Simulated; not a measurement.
`F[C](F)(F)[GeH3]` + `OCF` → `FCOC(F)(F)F` + GeH₄ at 600 K and 1 bar (substitution at a C–Ge bond).

Calculated with an electronic-structure code (gas phase, PBE0-D4/def2-TZVP geometries, no zero-point term in ΔE). CCSD(T)/CBS is the MP2 limit (def2-TZVPP, def2-QZVPP) plus CCSD(T) − MP2 in def2-TZVPP, frozen cores. For Ge outer-core shells are correlated without core-valence functions, which leaves a few kJ/mol of doubt a bond. Scalar relativity is left out up to krypton. One conformer a species, not always the lowest.

```csv
species,CCSD(T)/CBS energy (Eh),H − E (kJ/mol),S (J/(mol·K))
`F[C](F)(F)[GeH3]`,-2415.32566,152.5,408.7
`OCF`,-214.81254,149.8,300.3
`FCOC(F)(F)F`,-551.64457,189.1,424.7
GeH₄,-2078.49493,105.8,256.4
```

H − E and S are ideal-gas, rigid-rotor, harmonic terms from PBE0-D4/def2-TZVP, for one conformer and one mirror image of each species. 1 Eh = 2625.50 kJ/mol, R = 8.31446 J/(mol·K).

Task: By hand: ΔE, ΔH, ΔS and ΔG.

Result: ΔE = (-551.64457) + (-2078.49493) − (-2415.32566) − (-214.81254) = -0.00130 Eh = -3.4 kJ/mol. Δ(H − E) = 189.1 + 105.8 − 152.5 − 149.8 = -7.4, so ΔH = -10.8 kJ/mol. ΔS = 424.7 + 256.4 − 408.7 − 300.3 = -27.9 J/(mol·K). ΔG = -10.8 − 600 × (-27.9)/1000 = 5.9 kJ/mol.

Task: By hand: the equilibrium constant, and the temperature at which ΔG would vanish if ΔH and ΔS stayed fixed.

Result: log₁₀ K = −ΔG/(RT ln 10) = -0.5. ΔG = 0 at ΔH/ΔS = 387 K.

TΔS isn't small against ΔH here. The sign of ΔG lies within the doubt. A doubt of 5 kJ/mol in ΔE shifts log₁₀ K by 0.4 here. Other conformers and mirror images would add mixing entropy, several J/(mol·K) or more a flexible species. Modes under 60 cm⁻¹, often nearly free rotors, make the harmonic entropy too high. These are equilibria of isolated gas molecules and say nothing of rates. Largest T1 diagnostic: 0.012 (customary marks: 0.02 for closed shells, 0.045 for open ones).

Wall times of runs on species here (5 to 9 atoms): PBE0-D4/def2-TZVPP single point (4 runs), 0.7 to 2.6 s each on 2 to 4 threads; MP2/def2-QZVPP single point (3 runs), 4.3 to 21 s each on 2 to 4 threads; CCSD(T)/def2-QZVPP single point, 33 s on 2 threads; CCSD(T)/def2-TZVPP single point (4 runs), 2.8 s to 5 min each on 2 to 4 threads. They ran on Arm Neoverse V1 or Arm Neoverse V2 (where recorded). Some hosts were shared, and the program was a development build.
